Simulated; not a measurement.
Question: These are the eigenvalues of the occupied orbitals of an atom or ion with whole-number occupations (eV). Calculated with a radial shooting solver on a logarithmic mesh with Libxc functionals: scalar-relativistic Kohn-Sham, PBE, spin-unpolarised, spherical densities, finite nucleus; Fermi nuclear charge, rms radius of each element as measured or else 0.836 A^(1/3) + 0.57 fm.

1s: -112923.1
2s: -21055.89
2p: -17575.87
3s: -5321.338
3p: -4351.891
3d: -3493.555
4s: -1370.961
4p: -1053.926
4d: -729.0006
4f: -382.8116
5s: -327.8616
5p: -230.5450
5d: -126.6122
6s: -77.6094
6p: -52.8125
5f: -34.1060
7p: -19.5338

Which element is it, and in what charge state? The configuration may be excited.

Answer: Z = 91, protactinium, charge +3: Pa3+ in [Hg] 5f2 6p4 7p2. The list shows which subshells hold electrons but not how many an open one holds; the 1s level, -4149.8 hartree, gives Z - s = 91.1 by -(Z - s)^2/2, which with screening and relativity narrows Z to a few neighbours, and the depths of the outer levels then fix element, charge and occupations together.

The run behind this took 0.25 s of wall time on one thread (processor not recorded).
